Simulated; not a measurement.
PBE against B3LYP (VWN5) for Sn(OH)3 (SMILES [OH][Sn]([OH])[OH]), multiplicity 2. Each level is taken at its own relaxed geometries (where no basis is named, def2-TZVP with def2 ECPs; DFT functionals carry a dispersion term only where D3 is named).

The structure compared is the lowest at B3LYP (VWN5) among those that both levels reach and that pass the checks made (modes over 15 cm⁻¹, clear bonding, no singlet with degenerate open orbitals and, where defined, T1 under 0.022 for singlets or 0.03 for open shells and <S²> within 0.1 of the pure value). Its geometry at B3LYP (VWN5):

```xyz
7

Sn     0.2577     0.5458     0.4033
O      1.5116    -0.0201    -1.0400
H      2.1353    -0.6989    -0.7517
O     -0.1182    -1.1001     1.4639
H     -1.0135    -1.1178     1.8258
O     -1.4533     0.9934    -0.5172
H     -1.3195     1.3977    -1.3841
```
Charge 0, spin multiplicity 2.

| quantity | PBE | B3LYP (VWN5) | PBE − B3LYP (VWN5) |
|---|---|---|---|
| mean O–H bond (Å) | 0.975 | 0.966 | +0.009 |
| mean O–Sn bond (Å) | 2.011 | 1.994 | +0.018 |
| highest mode (cm⁻¹) | 3689 | 3796 | -107 |
| harmonic zero-point energy (kcal/mol) | 22.79 | 23.44 | -0.65 |

The ab initio and DFT runs are unrestricted. Only some starts were tried; other isomers or loose complexes may lie lower. Modes are matched by rank, not by symmetry. 

B3LYP (VWN5) is itself an approximate functional, so these are differences between two approximations. Differences are taken before rounding.
Like structures have the same bonds, angles within 12° and torsions within 30°; open shells and d-metal species must also agree within 0.045 Å and 12 % in the top mode, and such a diatomic may not be both longer by over 0.015 Å and stiffer by over 3 % at one level, to screen out the grossest mismatches of electronic state.
Spin–orbit coupling is left out, which matters for heavy atoms.
Bonds are judged by distance (1.2 times the sum of covalent radii, 1.32 for bridging hydrogen, 1.5 where pieces are held stiffly; atoms across a flat four-ring of two O, N, S or halogen bridges, and doubly bridged s-block atoms, are not joined).
